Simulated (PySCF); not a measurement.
Compound: C₈H₈O.
Bonds: C1–C2, C2–C3 (double), C3–C4, C4–C5 (double), C5–C6, C6–O7 (double), C6–C8, C8–C9 (double), C2–C9. Hydrogens: H10, H11, H12 on C1; H13 on C3; H14 on C4; H15 on C5; H16 on C8; H17 on C9.

A GFN2-xTB structure was refined with PySCF, PBE0-D3(BJ)/def2-SVP geometry optimisation, gas phase. Its GFN2-xTB values:

| coordinate | GFN2-xTB |
| --- | --- |
| C1–C2 | 1.501 Å |
| C1–H10 | 1.090 Å |
| C2–C3 | 1.361 Å |
| C2–C9 | 1.429 Å |
| C3–C4 | 1.419 Å |
| C3–H13 | 1.084 Å |
| C4–C5 | 1.351 Å |
| C4–H14 | 1.085 Å |
| C5–C6 | 1.457 Å |
| C5–H15 | 1.084 Å |
| C6=O7 | 1.226 Å |
| C6–C8 | 1.461 Å |
| C8–C9 | 1.349 Å |
| C8–H16 | 1.085 Å |
| C9–H17 | 1.085 Å |
| C1–C2–C3 | 119.2° |
| C1–C2–C9 | 114.7° |
| C2–C9–C8 | 130.7° |
| C3–C2–C9 | 126.1° |
| C3–C4–C5 | 130.3° |
| C4–C5–C6 | 131.0° |
| C5–C6–O7 | 119.7° |
| C5–C6–C8 | 121.1° |

Q: How do these coordinates change at the PBE0-D3(BJ)/def2-SVP level?

A: 
```tsv
coordinate	PBE0-D3(BJ)/def2-SVP (Å or °)	change
C2–C9	1.442	+0.013
C1–H10	1.102	+0.012
C3–C4	1.431	+0.012
C9–H17	1.096	+0.011
C3–H13	1.094	+0.010
C4–H14	1.095	+0.010
C5–H15	1.094	+0.010
C8–H16	1.095	+0.010
C6–C8	1.471	+0.010
C5–C6	1.466	+0.009
C8–C9	1.357	+0.008
C4–C5	1.359	+0.008
C2–C3	1.368	+0.007
C6=O7	1.224	-0.002
C1–C2	1.502	+0.001
C3–C2–C9	125.0	-1.1
C3–C4–C5	131.0	+0.7
C1–C2–C9	115.4	+0.7
C2–C9–C8	131.4	+0.7
C4–C5–C6	130.5	-0.5
C1–C2–C3	119.5	+0.3
C5–C6–O7	119.9	+0.2
C5–C6–C8	120.9	-0.2
```

The energy falls by 0.88 kcal/mol over 5 energy and gradient evaluations, the largest force component goes from 0.0096 to 9.3e-05 Eh/bohr, and the atoms move by 0.023 Å rms after alignment. Among the bonds, C3–C4, C2–C9, C1–H10, C1–H11 and C1–H12 change most and about equally (+0.012 to +0.013 Å). Bonds longer at the end by more than 0.005 Å: 15 of 17; shorter: 0. Rotational constants go from 3441, 1257, 926.0 to 3420, 1237, 913.7 MHz.

The run used 166 basis functions and 39 SCF cycles in all. Hardware: an Intel Xeon 6975P-C with one thread (shared host). Cost: 53 s of wall time, 0.77 GiB resident at most.

No frequency check.
